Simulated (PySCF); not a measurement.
**Tl(III) with different ligands**

Computed with PySCF 2.14.0, PBE0, def2-SVP on the ligands, density fitting, scalar-relativistic core potentials, no spin-orbit coupling, vacuum. The metal has def2-SVP with ECP60. Each complex is relaxed within the symmetry of a template of the same shape. Distances are means of the shortest metal–ligand contacts, charges and spins Mulliken's; removal energies are rigid, with the ligand's formal charge and no counterpoise, so too large; for an anion taken off a cation in vacuum most of it is the attraction of opposite charges, and multiply charged cations can part far more cheaply with an electron moved from ligand to metal. Ligands: NC cyanide bound by N.

| complex | point group | M–first ligand (Å) | charge on M (e) | dipole (D) | HOMO–LUMO gap (eV) | removal of one first-named ligand (eV) | strongest infrared band, degenerate modes summed (cm⁻¹) | unstable modes (below −25 cm⁻¹) |
| --- | --- | --- | --- | --- | --- | --- | --- | --- |
| Tl(SH)3 | C3h | 2.461 | 0.42 | 0.01 | 4.85 | 9.43 | 330 | 0 |
| Tl(CN)3 | D3h | 2.126 | 0.59 | 0.00 | 6.56 | 9.92 | 2340 | 0 |
| Tl(NC)3 | D3h | 2.078 | 1.03 | 0.00 | 5.13 | 9.13 | 2176 | 0 |
| Tl(NH2)3 | C3h | 2.173 | 0.50 | 0.00 | 5.26 | 10.50 | – | 3 |
| Tl(CH3)3 | C1 | 2.230 | 0.48 | 0.01 | 5.92 | 10.15 | – | not given |

(1) A further member has point group C3h, M–first ligand (Å) 2.075, charge on M (e) 0.78, dipole (D) 0.04, HOMO–LUMO gap (eV) 5.67, removal of one first-named ligand (eV) 11.69, strongest infrared band, degenerate modes summed (cm⁻¹) 257, unstable modes (below −25 cm⁻¹) 0. Which complex is it?

Members with unstable modes aren't minima as they stand: saddle points kept by symmetry or, where the modes are soft, flat surfaces and noise. Moved off a saddle point of the template and relaxed again: Tl(SH)3, Tl(OH)3, Tl(NH2)3, Tl(CH3)3. One start shape was tried for each, so a minimum needn't be the lowest isomer.

## Answers

(1) Tl(OH)3. Other answers can fit too; this one was computed.

Run times: 23 timed runs behind this (inputs of 7 to 13 atoms) took 0.5 to 92 s of wall time each (median 21 s), on 2 threads of various AMD EPYC, Arm Neoverse and Intel Xeon processors. The hosts were shared with other jobs.
